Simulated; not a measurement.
All-electron atom: Dy3+ in [Xe] 4f9.

Calculated with a radial shooting solver on a logarithmic mesh with Libxc functionals: scalar-relativistic Kohn-Sham, PBE, spin-unpolarised, spherical densities, finite nucleus; Fermi nuclear charge, rms radius 5.2218 fm.

Energy parts (eV):
total: -330742.83
kinetic: 356767.63
electron-nucleus: -807328.46
Hartree: 126946.55
exchange-correlation: -7128.55

Orbitals (lengths in bohr, moments of r in powers of bohr; <r^-3> diverges for s and p1/2):
| orbital | occ. | eigenvalue (eV) | <r^4> | <r> | <r^-3> |
|---|---|---|---|---|---|
| 1s | 2 | -53682.87 | 9.917e-07 | 0.02112 | - |
| 2s | 2 | -8967.108 | 0.0001559 | 0.08978 | - |
| 2p | 6 | -7960.836 | 0.0001175 | 0.07945 | 12810 |
| 3s | 2 | -2022.006 | 0.005958 | 0.2345 | - |
| 3p | 6 | -1713.009 | 0.006266 | 0.2334 | 2724 |
| 3d | 10 | -1315.447 | 0.004956 | 0.2121 | 364.6 |
| 4s | 2 | -426.2914 | 0.1455 | 0.5294 | - |
| 4p | 6 | -324.4344 | 0.1913 | 0.5608 | 612.0 |
| 4d | 10 | -185.6328 | 0.2990 | 0.6077 | 68.76 |
| 4f | 9 | -34.6870 | 1.871 | 0.8057 | 9.651 |
| 5s | 2 | -78.2898 | 4.888 | 1.274 | - |
| 5p | 6 | -53.6287 | 9.277 | 1.478 | 84.46 |

The highest occupied level is 4f at -34.687 eV. Summed over all electrons, <r^2> = 34.21 bohr^2, which gives a Langevin (diamagnetic) susceptibility term of -27.1 x 10^-6 cm^3/mol. The electron density at the nucleus is 7.776e+05 e/bohr^3 (large components only). For comparison, the ionisation energy in NIST's Atomic Spectra Database is 41.2 eV (semi-empirical). In exact Kohn-Sham theory the highest level is minus the ionisation energy, but local and semilocal functionals leave it too shallow, through self-interaction and a potential that decays too fast; potentials with the right tail come closer.

Beside tabulated values, note that spin-unpolarised runs miss the spin-polarisation part of the exchange energy of open shells.

Run time: the calculation behind this needed 0.15 s of wall time on one thread (processor not recorded).
